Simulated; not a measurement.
Program: an electronic-structure code. Geometries: PBE0-D4/def2-TZVP. ΔE: electronic, gas phase. CCSD(T)/CBS adds triple-zeta CCSD(T) − MP2 to the extrapolated MP2 energy (def2 sets, frozen cores). DFT in def2-TZVPP. For Ge outer-core shells are correlated without core-valence functions, which leaves a few kJ/mol of doubt a bond. Scalar relativity is left out up to krypton. Each species was taken in one conformer, which may not be the lowest.

Reaction (substitution at a C–N bond): `B[N]([GeH3])C=C` + `CCO` → `C=COCC` + `B[NH][GeH3]`

| level | ΔE (kJ/mol) |
| --- | --- |
| PBE-D4 | -0.5 |
| r2SCAN-D4 | -3.9 |
| SCS-MP2/def2-QZVPP | 3.4 |
| HF/CBS(def2) | -10.5 |

(1) What does CCSD(T)/CBS give? (Estimate.)

Largest T1 diagnostic among the species: 0.013.

Answers

(1) Computed: +4.8 kJ/mol. The listed levels differ from it by -5.3, -8.7, -1.4, -15.3 kJ/mol.

The D4 term adds +6.1 kJ/mol with B3LYP and +3.2 kJ/mol with PBE0; it sums over pairs of atoms, weighted by their polarisabilities, and B3LYP, whose exchange is more repulsive, gets the larger term. In def2-TZVPP, CCSD(T) changes the Hartree–Fock value by +12.6 kJ/mol (the triples alone add +1.3 kJ/mol) and MP2 changes it by +16.0 kJ/mol.

B3LYP here is the variant with VWN-RPA as its local correlation; programs differ in this.

CCSD(T)/CBS has its own doubt, a few kJ/mol and more with outer-core shells, so smaller differences from it don't rank the levels.

Wall times of runs on species here (9 to 13 atoms): PBE-D4/def2-TZVPP single point (4 runs), 2.1 to 9.5 s each on 2 to 4 threads, plus one NVIDIA H100 GPU for one of the runs; PBE0-D4/def2-TZVP vibrational analysis (3 runs), 63 s to 2.7 min each on 2 to 4 threads. They ran on AMD EPYC 7R13 or Arm Neoverse V1 (where recorded). Some hosts and some GPUs were shared, and the program was a development build.
